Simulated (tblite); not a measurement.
Compound: C7H12O2.
Bonds: C1–C2, C2–O3 (double), C2–O4, O4–C5, C5–C6, C6–C7, C7–C8, C8–C9, C6–C9. Hydrogens: H10, H11, H12 on C1; H13, H14 on C5; H15 on C6; H16, H17 on C7; H18, H19 on C8; H20, H21 on C9.

Computed with GFN2-xTB (tblite), gas phase: L-BFGS steps from a force-field or distance-geometry start until the largest atomic force falls under 0.01 eV/Å.

Step 17: E = -795.6597 eV
```
atom  x, y, z in Å  |  force x, y, z in eV/Å
C1      3.5423   -0.5464    0.1895   -0.001   0.010  -0.010
C2      2.3963    0.2043   -0.4379    0.069  -0.009  -0.018
O3      2.4305    0.7872   -1.4901    0.053  -0.053   0.043
O4      1.3072    0.1398    0.3316    0.030   0.018   0.015
C5      0.1512    0.7811   -0.2060   -0.010   0.045  -0.004
C6     -1.0208    0.5760    0.7361   -0.058  -0.026   0.001
C7     -1.3992   -0.9094    0.8612   -0.053  -0.046  -0.020
C8     -2.4592   -0.6952   -0.2293    0.020  -0.019  -0.008
C9     -2.3831    0.8110    0.0606   -0.050  -0.060  -0.053
H10     4.3288   -0.6979   -0.5448   -0.031   0.006   0.033
H11     3.9325    0.0355    1.0233   -0.016  -0.043  -0.028
H12     3.1788   -1.4989    0.5685    0.066   0.038   0.013
H13    -0.0378    0.3467   -1.1922   -0.109   0.012  -0.031
H14     0.3743    1.8422   -0.3464   -0.030   0.114  -0.009
H15    -0.8433    1.1192    1.6640    0.033  -0.039   0.047
H16    -0.6046   -1.6236    0.6602   -0.029  -0.011   0.004
H17    -1.8593   -1.1287    1.8213    0.067  -0.043   0.042
H18    -2.0705   -0.9330   -1.2175   -0.082  -0.040  -0.002
H19    -3.4229   -1.1851   -0.0945    0.059   0.051   0.018
H20    -2.4135    1.4860   -0.7916    0.049   0.013   0.003
H21    -3.1367    1.1062    0.7881    0.022   0.080  -0.036
```

Step 18: E = -795.6627 eV
```
atom  x, y, z in Å  |  force x, y, z in eV/Å
C1      3.5418   -0.5461    0.1907   -0.009   0.013  -0.018
C2      2.3967    0.2046   -0.4404    0.060   0.004   0.000
O3      2.4311    0.7871   -1.4927    0.066  -0.060   0.035
O4      1.3073    0.1430    0.3289    0.025   0.012   0.036
C5      0.1489    0.7843   -0.2048    0.035   0.027  -0.032
C6     -1.0214    0.5717    0.7376   -0.001   0.021  -0.005
C7     -1.3991   -0.9145    0.8618   -0.037  -0.001  -0.039
C8     -2.4599   -0.6957   -0.2277   -0.003  -0.038  -0.016
C9     -2.3801    0.8114    0.0573   -0.043  -0.059  -0.032
H10     4.3298   -0.6985   -0.5427   -0.042   0.006   0.047
H11     3.9310    0.0367    1.0252   -0.027  -0.053  -0.047
H12     3.1766   -1.4985    0.5702    0.075   0.058   0.003
H13    -0.0410    0.3526   -1.1920   -0.109  -0.004  -0.035
H14     0.3699    1.8464   -0.3478   -0.039   0.090   0.027
H15    -0.8435    1.1111    1.6681    0.024  -0.031   0.033
H16    -0.6030   -1.6283    0.6560   -0.082   0.021   0.031
H17    -1.8574   -1.1301    1.8250    0.087  -0.062  -0.008
H18    -2.0751   -0.9368   -1.2166   -0.076  -0.044   0.000
H19    -3.4245   -1.1825   -0.0889    0.052   0.052   0.010
H20    -2.4050    1.4874   -0.7966    0.051  -0.038   0.049
H21    -3.1319    1.1117    0.7838   -0.008   0.083  -0.038
```

**Question.** Estimate the geometry and energy of step 19. (The exact step hangs on the optimiser's Hessian estimate; all steps are aligned on step 18, rigid shifts and turns removed.)

**Answer.** E = -795.6659 eV, largest force 0.131 eV/Å
```
atom  x, y, z in Å  |  force x, y, z in eV/Å
C1      3.5405   -0.5451    0.1914   -0.010   0.009  -0.016
C2      2.3978    0.2055   -0.4434    0.025   0.014   0.026
O3      2.4324    0.7865   -1.4960    0.076  -0.052   0.007
O4      1.3083    0.1472    0.3263    0.006   0.022   0.036
C5      0.1474    0.7881   -0.2038    0.057   0.010  -0.051
C6     -1.0217    0.5667    0.7392    0.058   0.060  -0.010
C7     -1.3996   -0.9204    0.8617   -0.002   0.051  -0.044
C8     -2.4608   -0.6970   -0.2259   -0.027  -0.038  -0.019
C9     -2.3768    0.8107    0.0531   -0.014  -0.029   0.009
H10     4.3302   -0.6995   -0.5389   -0.030   0.003   0.035
H11     3.9276    0.0377    1.0266   -0.022  -0.042  -0.042
H12     3.1736   -1.4961    0.5721    0.070   0.049   0.000
H13    -0.0459    0.3594   -1.1923   -0.088  -0.010  -0.019
H14     0.3644    1.8526   -0.3480   -0.045   0.040   0.061
H15    -0.8427    1.1008    1.6735    0.007  -0.024   0.006
H16    -0.6030   -1.6339    0.6517   -0.112   0.039   0.045
H17    -1.8533   -1.1333    1.8289    0.092  -0.075  -0.056
H18    -2.0822   -0.9425   -1.2156   -0.060  -0.049  -0.011
H19    -3.4260   -1.1784   -0.0818    0.012   0.033   0.008
H20    -2.3931    1.4878   -0.8019    0.047  -0.084   0.075
H21    -3.1262    1.1202    0.7775   -0.041   0.073  -0.038
```

The energy changes by -0.0032 eV. The first-order estimate −F·Δx gives -0.0044 eV and the mean of the old and new forces, exact on a quadratic surface, -0.0032 eV. The step makes an angle of 67° with the force vector and moves no atom by more than 0.013 Å.

The cost below is that of the whole relaxation. On one thread of an Arm Neoverse V2, no GPU (shared host), this took 0.93 s of wall time.
